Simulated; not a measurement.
Reactions of `NBCCN`.

Gas-phase electronic energies from the program, PBE0-D4/def2-TZVP geometries. CCSD(T)/CBS adds triple-zeta CCSD(T) − MP2 to the extrapolated MP2 energy (def2 sets, frozen cores). This one scheme is used for every species. DFT in def2-TZVPP. For Ge outer-core shells are correlated without core-valence functions, which leaves a few kJ/mol of doubt a bond. Scalar relativity is left out up to krypton. One conformer a species, not always the lowest.

```csv
reaction,PBE0-D4 (kcal/mol),CCSD(T)/CBS(def2) (kcal/mol)
`NBCCN` + `[OH][Al]([Cl])[Cl]` → `N[BH][Al]([Cl])[Cl]` + `NCCO`,50.6,54.1
`NBCCN` + `CBCC` → `CBBN` + `CCCCN`,15.6,15.7
`NBCCN` + `[CH3][AlH][OH]` → `[CH3][AlH][O]BN` + `CCN`,-28.1,-28.3
`NBCCN` + `C=[C]([SiH3])[GeH3]` → `C=C([SiH3])BN` + `NC[CH2][GeH3]`,-2.8,-2.7
`NBCCN` + `C#C` → `C#CCCN` + `BN`,2.3,3.7
```

Largest T1 diagnostic: 0.013, for `C#C`.

Wall times of runs on species here: CCSD(T)/def2-TZVPP single point (16 runs), 1.1 s to 5.4 min each. They ran on 2 to 4 threads of various Arm Neoverse and Intel Xeon processors (where recorded), plus one NVIDIA H100 GPU for one of the runs. Some shared hosts and GPUs; development build.
